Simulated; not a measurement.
Species: Fm XCVII. Configuration: 1s1.5 2s2 3d0.5 (fractional occupations, a model configuration). All-electron calculation, scalar-relativistic Kohn-Sham, LDA (Slater exchange, Perdew-Wang correlation), spin-polarised, spherical densities, finite nucleus; open shells are filled with parallel spins first (spin-orbit coupling, left out, can overturn this in heavy ions); Fermi nuclear charge, rms radius 5.89 fm (estimated from 0.836 A^(1/3) + 0.57 fm). Program: a radial shooting solver on a logarithmic mesh with Libxc functionals.

Unscreened Slater integrals over Kohn-Sham orbitals (eV). They are taken over the spin-up orbitals. Empty in this configuration: 2p.

F0(3d,3d): 236.80
F2(3d,3d): 123.64
F4(3d,3d): 80.308
F0(3d,2s): 294.74
G2(3d,2s): 76.986
F0(3d,1s): 307.90
G2(3d,1s): 2.2799
F0(3d,2p): 296.19
F2(3d,2p): 95.587
G1(3d,2p): 93.862
G3(3d,2p): 54.189
F0(2s,2s): 508.68
F0(2s,1s): 732.63
G0(2s,1s): 83.620
F0(2s,2p): 520.06
G1(2s,2p): 303.29
F0(1s,1s): 2205.2
F0(1s,2p): 742.61
G1(1s,2p): 142.51
F0(2p,2p): 541.93
F2(2p,2p): 254.62

Derived for the open shells (J is the average intra-shell exchange parameter used in DFT+U). 3d: Racah B = F2/49 - 5 F4/441 = 1.613 eV, C = 35 F4/441 = 6.374 eV, C/B = 3.95, F4/F2 = 0.650, J = (F2 + F4)/14 = 14.57 eV.

Timing: the calculation behind this needed 0.11 s (wall time) on one thread (processor not recorded).
